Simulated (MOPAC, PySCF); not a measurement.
Isomers of CH3BO2. Gas-phase values, no solvent. One relaxed conformer stands for each flexible species; it need not be the lowest. Strings in code marks are SMILES.

Quantity: electronic energy of isomers of CH3BO2 relative to `COB=O`, in kcal/mol. Semi-empirical values (MOPAC) are differences of heats of formation.

Level 1: B3LYP/6-311+G** // B3LYP-D3(BJ)/def2-TZVP (PySCF)
Level 2: PBE/6-31G* // B3LYP-D3(BJ)/def2-TZVP (PySCF)
Level 3: SVWN5/6-31G* // B3LYP-D3(BJ)/def2-TZVP (PySCF)
Level 4: PM6 // B3LYP-D3(BJ)/def2-TZVP (MOPAC)

```
species                        level 1  level 2  level 3  level 4
-----------------------------  -------  -------  -------  -------
`B=C(O)O`                        109.7    114.4    112.9    104.2
`BC(=O)O`                         57.7     56.2     58.0     56.6
`BOC=O` (B–O–C–O torsion 29°)     34.6     30.6     31.7     31.4
```
